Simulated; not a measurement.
Ionisation ladder of silver, from Ag XLV to Ag XLVII. Each ion is in the ground configuration listed by NIST, and IE = E(next ion) - E(this ion), with E = 0 for the bare nucleus. Calculated with a radial shooting solver on a logarithmic mesh with Libxc functionals: scalar-relativistic Kohn-Sham, PBEsol, spin-polarised, spherical densities, finite nucleus; open shells are filled with parallel spins first (spin-orbit coupling, left out, can overturn this in heavy ions); Fermi nuclear charge, rms radius 4.5454 fm.

| species | configuration | E (hartree) | IE, Delta-SCF (eV) | <r> HOMO (bohr) | IE, NIST (eV) | kind | error (eV) |
|---|---|---|---|---|---|---|---|
| Ag XLV | [He] 2s1 | -2513.06606 | 7278.1 | 0.126 | 7271.3 | theory | +6.8 |
| Ag XLVI | [He] | -2245.60086 | 30137 | 0.0309 | 30097.3 | theory | +39.9 |
| Ag XLVII | 1s1 | -1138.08048 | 30969 | 0.0307 | 30965.8 | theory | +3.0 |

Reference values: NIST Atomic Spectra Database (exp. = measured, semi-emp. = semi-empirical, theory = theoretical value adopted there). The ionisation energy per charge of the ion left behind rises most, in proportion, at Ag XLVI ([He]), from 161.74 to 655.16 eV.

Time and hardware: 3 timed runs behind this took 0.03 to 0.04 s of wall time each, on one thread (processor not recorded).
